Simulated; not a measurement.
`[SiH3][AlH][Al]1[CH2][CH2]1` + `[AlH2][SH]` → `[AlH2][S][AlH][SiH3]` + `[CH2]1[CH2][AlH]1` at 700 K and 1 bar (cleavage of the Al–Al bond).

Calculated with an electronic-structure code (gas phase, PBE0-D4/def2-TZVP geometries, no zero-point term in ΔE). CCSD(T)/CBS adds triple-zeta CCSD(T) − MP2 to the extrapolated MP2 energy (def2 sets, frozen cores). This one scheme is used for every species. One conformer a species, not always the lowest. Close contacts that the SMILES don't draw, and that count in the energies: H···Al 2.01 Å in `[AlH2][S][AlH][SiH3]`.

```csv
species,CCSD(T)/CBS energy (Eh),H − E (kJ/mol),S (J/(mol·K))
`[SiH3][AlH][Al]1[CH2][CH2]1`,-853.94881,322.2,575.5
`[AlH2][SH]`,-641.61836,102.7,330.6
`[AlH2][S][AlH][SiH3]`,-1174.55075,214.8,501.6
`[CH2]1[CH2][AlH]1`,-321.05314,206.1,354.3
```

H − E and S are ideal-gas, rigid-rotor, harmonic terms from PBE0-D4/def2-TZVP, for one conformer and one mirror image of each species. 1 Eh = 2625.50 kJ/mol, R = 8.31446 J/(mol·K).

Question: By hand: ΔE, ΔH, ΔS and ΔG.

Answer: ΔE = (-1174.55075) + (-321.05314) − (-853.94881) − (-641.61836) = -0.03672 Eh = -96.4 kJ/mol. Δ(H − E) = 214.8 + 206.1 − 322.2 − 102.7 = -4.0, so ΔH = -100.4 kJ/mol. ΔS = 501.6 + 354.3 − 575.5 − 330.6 = -50.2 J/(mol·K). ΔG = -100.4 − 700 × (-50.2)/1000 = -65.3 kJ/mol.

Question: By hand: the equilibrium constant, and the temperature at which ΔG would vanish if ΔH and ΔS stayed fixed.

Answer: log₁₀ K = −ΔG/(RT ln 10) = 4.9. ΔG = 0 at ΔH/ΔS = 2000 K.

TΔS isn't small against ΔH here. A doubt of 5 kJ/mol in ΔE shifts log₁₀ K by 0.4 here. Other conformers and mirror images would add mixing entropy, several J/(mol·K) or more a flexible species. Modes under 60 cm⁻¹, often nearly free rotors, make the harmonic entropy too high. These are equilibria of isolated gas molecules and say nothing of rates. Largest T1 diagnostic: 0.017 (customary marks: 0.02 for closed shells, 0.045 for open ones).

Wall times of runs on species here (5 to 13 atoms): PBE0-D4/def2-TZVP relaxation (4 runs), 9 s to 2.3 min each; PBE0-D4/def2-TZVP vibrational analysis (4 runs), 32 s to 4.4 min each. They ran on 2 to 4 threads of Arm Neoverse V1 (where recorded). Some hosts were shared, so the times are rough. The program was a development build.
